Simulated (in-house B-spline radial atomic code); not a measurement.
A calculation on Bk VIII (Bk7+): its settings, and results tabulated from the run. Method: scalar-relativistic (X2C) BLYP, spin-polarised, spherical fractional occupations, Fermi nucleus of rms radius 5.81532 fm. Calculated with a radial B-spline atomic code at the basis-set limit.

Command:
```bash
python run_scf.py task.json out
```
Settings (nuclear radius in fm, mass in u):
```
Z                97
configuration    [Rn] 5f4
hamiltonian      x2c
method           b88,lyp
spin_polarised   True
nucleus          fermi
rms_radius       5.81532
atomic_mass      247.07031
speed_of_light   137.035999084
```

Output (hartree, bohr):
```
 radial grid: 67 intervals, B-splines of order 8, outer radius 24.9351 bohr

 iter        energy (Eh)    residual
    1      -32058.115429    1.75e+00
    2      -32072.552061    6.05e-01
    3      -32078.808235    1.55e-01
    4      -32079.158005    4.85e-02
    5      -32079.185050    1.69e-02
    6      -32079.190347    3.26e-03
    7      -32079.190528    1.02e-03
    8      -32079.190548    3.49e-05
    9      -32079.190548    2.65e-06
   10      -32079.190548    7.91e-08

 total energy                    -32079.19055
 kinetic                           40525.8168
 electron-nucleus                 -83636.2155
 Hartree                           11566.6026
 exchange-correlation               -535.3945

 orbital      occ     eigenvalue          <r>       <r^2>       <1/r>       r_max
 1s up      1.000     -4834.2027    0.0116229 0.000197483     159.133    0.006251
 1s down    1.000     -4834.2028    0.0116229 0.000197483     159.133    0.006251
 2s up      1.000      -925.4224    0.0517535  0.00325106     38.4201      0.0442
 2s down    1.000      -925.4216    0.0517533  0.00325104     38.4202      0.0442
 2p up      3.000      -762.1985    0.0490546  0.00297121     26.6457      0.0376
 2p down    3.000      -762.1978    0.0490544  0.00297118     26.6457      0.0376
 3s up      1.000      -240.6436      0.13574   0.0212601     13.4088      0.1264
 3s down    1.000      -240.6195     0.135735   0.0212585     13.4097      0.1264
 3p up      3.000      -195.6789      0.14056    0.023055     10.3482      0.1296
 3p down    3.000      -195.6538     0.140554   0.0230531     10.3488      0.1296
 3d up      5.000      -156.5748     0.129374   0.0195655     9.25688      0.1067
 3d down    5.000      -156.5548     0.129365    0.019563     9.25748      0.1066
 4s up      1.000       -66.0995     0.293668   0.0975327     5.61975      0.2809
 4s down    1.000       -66.0843     0.293691   0.0975435     5.61866      0.2809
 4p up      3.000       -51.3325     0.317019    0.114297     4.55999      0.3011
 4p down    3.000       -51.3196      0.31702    0.114289     4.55951      0.3011
 4d up      5.000       -36.6316     0.329817    0.125179     4.03275      0.3051
 4d down    5.000       -36.6173     0.329778    0.125132     4.03266      0.3051
 5s up      1.000       -18.0418     0.600553    0.403183      2.4944      0.5752
 5s down    1.000       -17.9665     0.599481    0.401792     2.50109      0.5745
 5p up      3.000       -13.2976     0.672943    0.507928     2.05993      0.6378
 5p down    3.000       -13.2032     0.671658    0.506128     2.06566      0.6367
 4f up      7.000       -21.9621     0.321521    0.120352     3.67722      0.2619
 4f down    7.000       -21.9392     0.321442    0.120259      3.6774       0.262
 5d up      5.000        -8.3290     0.775942     0.68144     1.71824      0.7145
 5d down    5.000        -8.2199     0.774958    0.680176     1.72219      0.7129
 6s up      1.000        -5.4457      1.23841      1.7036     1.11282       1.171
 6s down    1.000        -5.3585       1.2457     1.72369     1.10369       1.175
 6p up      3.000        -4.1028      1.44843     2.33327    0.909143       1.356
 6p down    3.000        -4.0389      1.46032      2.3711    0.899185       1.364
 5f up      4.000        -3.7721      1.00936     1.18287     1.28025      0.8542
```


One-electron X2C: radii and densities carry no picture-change correction, so inner-shell <1/r> comes out high (for 1s by about 2 % at Z = 33, 5 % at 54, 10 % at 75, 30 % at 118) and <r> low.

Run time: the run behind this took 0.25 s of wall time on one thread (processor not recorded).
